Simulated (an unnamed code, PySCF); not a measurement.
Ga(F)3(NH3) (F3GaH3N), SMILES N.[F][Ga]([F])[F] (of its parts, which are bonded in the computed structure), neutral, multiplicity 1.

The structure is a stationary point at r2SCAN-D4/def2-SVP. The structure was generated by enumeration; whether it is a known compound was not checked.

Vertical ionisation energy (IE) and electron affinity (EA) in eV. Rows of orbital energies are one-electron estimates. Where ΔSCF, EOM or ADC give a negative EA the extra electron is unbound and the value depends on the basis.

```csv
level,IE,EA
"−ε(HOMO), −ε(LUMO), r2SCAN/def2-TZVP (PySCF)",8.75,1.03
"−ε(HOMO), −ε(LUMO), PBE/def2-TZVP (PySCF)",8.25,1.65
"ΔSCF, PBE0/def2-SVPD (unnamed code), final states of multiplicity 2 and 2",(withheld),(withheld)
"ΔSCF, PBE/def2-SVPD (unnamed code), final states of multiplicity 2 and 2",11.95,-0.04
```

Fill in the missing entries. (Estimate from the structure and the level; the computed values follow.)


- ΔSCF, PBE0/def2-SVPD (unnamed code), final states of multiplicity 2 and 2, IE: 12.85
- ΔSCF, PBE0/def2-SVPD (unnamed code), final states of multiplicity 2 and 2, EA: -0.23

What vertical singlet–triplet gap does ΔSCF give with PBE0/def2-SVPD (unnamed code) and with PBE/def2-SVPD (unnamed code)? (The exact figures need the calculation; the answer reports its results.)

8.02 and 6.90 eV (triplet above singlet where positive).
